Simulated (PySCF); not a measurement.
Hs⁶⁶⁺: ionisation energy

Hs⁶⁶⁺ [Kr] 4d6 (5D) → Hs⁶⁷⁺ [Kr] 4d5 (6S), as a difference of total energies. Calculation: PySCF 2.14, in an uncontracted even-tempered set (17 s from 11 bohr⁻², ratio 2.5; 14 p from 15 bohr⁻², ratio 2.5; 8 d from 15 bohr⁻², ratio 2.5; 4 f from 65 bohr⁻², ratio 2.7; 3 g from 97 bohr⁻², ratio 2.7); scalar relativity by spin-free X2C-1e. Correlated levels: outer shells: [Ar] 3d10 frozen; virtual orbitals above 40 to 60 times the deepest correlated orbital energy dropped. The calculations carry no spin-orbit coupling.

```csv
method,ionisation energy (eV)
UHF,4746.5
LDA,4750.5
PBE,4750.8
PBE0,4750.3
r2SCAN,4749.4
TPSS,4750.5
MN15,4755.7
MP2 (outer shells),4746.9
SCS-MP2 (outer shells),4747.0
```

Spin-orbit coupling is strong in these open shells (close to jj coupling). The scalar numbers leave it out and a first-order estimate fails, so it can dominate the gap to the real levels.

Breit and QED terms and the two-electron picture change are absent.

For comparison: 4700 ± 40 eV (theoretical estimate listed by NIST; NIST Atomic Spectra Database, ionization energies).
